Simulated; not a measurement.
Reactions of C₂HF₃Ge (`C#[C][Ge]([F])([F])[F]`).

Program: an electronic-structure code. Geometries: PBE0-D4/def2-TZVP. ΔE: electronic, gas phase. CCSD(T)/CBS adds triple-zeta CCSD(T) − MP2 to the extrapolated MP2 energy (def2 sets, frozen cores). This one scheme is used for every species. DFT in def2-TZVPP. For Br, Ge, Se outer-core shells are correlated without core-valence functions, which leaves a few kJ/mol of doubt a bond. Scalar relativity is left out up to krypton. Each species was taken in one conformer, which may not be the lowest.

| reaction | LDA (SPW92) (kJ/mol) | MP2/CBS(def2) (kJ/mol) | CCSD(T)/CBS(def2) (kJ/mol) |
| --- | --- | --- | --- |
| `C#[C][Ge]([F])([F])[F]` + HCl → `C#[C][Ge]([F])([F])[Cl]` + H–F | -9 | -14 | -9 |
| `C#[C][Ge]([F])([F])[F]` + HBr → `[F][Ge]([F])([F])[Br]` + `C#C` | -52 | -52 | -50 |
| `C#[C][Ge]([F])([F])[F]` + HCl → `[F][Ge]([F])([F])[Cl]` + `C#C` | -45 | -43 | -42 |
| `C#[C][Ge]([F])([F])[F]` + H₂S → `[F][Ge]([F])([F])[SH]` + `C#C` | -38 | -31 | -30 |
| `C#[C][Ge]([F])([F])[F]` + `CNC` → `C[N](C)[Ge]([F])([F])[F]` + `C#C` | -16 | -16 | -15 |
| `C#[C][Ge]([F])([F])[F]` + H₂Se → `[F][Ge]([F])([F])[SeH]` + `C#C` | -48 | -44 | -42 |
| `C#[C][Ge]([F])([F])[F]` + `[OH][GeH2][SiH3]` → `C#C[O][GeH2][SiH3]` + `[F][GeH]([F])[F]` | 47 | 90 | 89 |

Largest T1 diagnostic: 0.013, for `C#C[O][GeH2][SiH3]`.

Wall times of runs on species here: PBE0-D4/def2-TZVP vibrational analysis (17 runs), 1.2 s to 4 min each. They ran on 2 to 4 threads of various AMD EPYC and Arm Neoverse processors (where recorded), plus one NVIDIA H100 GPU for one of the runs. Some shared hosts and GPUs; development build.
